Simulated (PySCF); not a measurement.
Isomers of C7H8ClN, one GFN2-xTB conformer each. Single-point energies are computed at PBE0/pcSseg-1 (PySCF, gas phase, no added dispersion term), electronic only.

Question: Rank them by PBE0/pcSseg-1 energy, lowest first (kcal/mol).
A. `[CH3:1][CH2:2]/[CH:3]=[CH:4]\[C:5]([Cl:6])=[CH:7]\[C:8]#[N:9]` with C1–C2–C3–C4 144°, C3–C4–C5–Cl6 -146°
B. `[NH2:1][CH2:2][c:3]1[cH:4][cH:5][cH:6][c:7]([Cl:8])[cH:9]1` with H–N1–C2–C3 -60° and 59°, N1–C2–C3–C4 -88°
C. 4-chloro-3-methylaniline (`Cc1cc(N)ccc1Cl`)

Answer: C (0.0), B (8.9), A (45.3).

As drawn, the lowest has an aromatic ring and an N–H bond, which the highest lacks; the highest has a C≡N group and a C=C bond outside aromatic rings, which the lowest lacks. GFN2-xTB itself gives, in the same order: 0.0, 12.4, 52.5. Both levels put the same isomer lowest; measured from each level's own lowest isomer, the values differ by up to 7.2 kcal/mol (CC/C=C\C(Cl)=C\C#N: 52.5 against 45.3).

Which frontier levels, dipoles and rotational constants go with these structures?

```
            SMILES  HOMO (eV, PBE0/pcSseg-1)  LUMO (eV)  dipole (D)       A, B, C (MHz)
    Cc1cc(N)ccc1Cl                     -5.87      -0.19        3.32  2883, 954.1, 720.4
    NCc1cccc(Cl)c1                     -6.85      -0.61        1.56  2512, 860.6, 675.1
CC/C=C\C(Cl)=C\C#N                     -7.45      -2.25        5.67  2084, 755.6, 593.9
```

Timing: 3 timed runs behind this (PBE0/pcSseg-1 NMR shielding; inputs of 17 atoms) took 30 to 59 s of wall time each, on one thread of Arm Neoverse N1 or Arm Neoverse V2. The hosts were shared with other jobs.
